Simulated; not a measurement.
Species: TiO, charge 0, multiplicity 3. SMILES: [O]=[Ti]
Geometry from a B3LYP-D3(BJ)/def2-TZVP optimisation:
```
Ti
O 1 1.6124
```
Charge 0, spin multiplicity 3.

Wanted: vertical singlet-triplet gap (E(singlet) - E(triplet); the singlet is one closed-shell determinant, which may describe it poorly; each state is the SCF solution reached for its spin; for the singlet the Hartree-Fock reference is unstable and T1 is 0.048; for the triplet T1 is 0.046), in kJ/mol. Frozen core in correlated methods unless marked; unrestricted references for open shells; no spin-orbit coupling. Frozen are the shells of the preceding noble gas and the d and f shells that filled before the atom's block. Non-relativistic. CBS(X,Y): correlation extrapolated as X^-3; Hartree-Fock from the larger set.

CCSD(T)/CBS(def2-TZVPPD,def2-QZVPPD) gives 77.2 kJ/mol.

Question: Another calculation gave 90.6 kJ/mol. Which level was it?
(A) BHLYP/def2-TZVPD
(B) B3LYP/def2-TZVPD
(C) PBE/def2-TZVPD
(D) PBE0/def2-TZVPD

Answer: C, PBE/def2-TZVPD. The others give 105.1 (B3LYP), 140.4 (BHLYP), 120.6 (PBE0) kJ/mol.
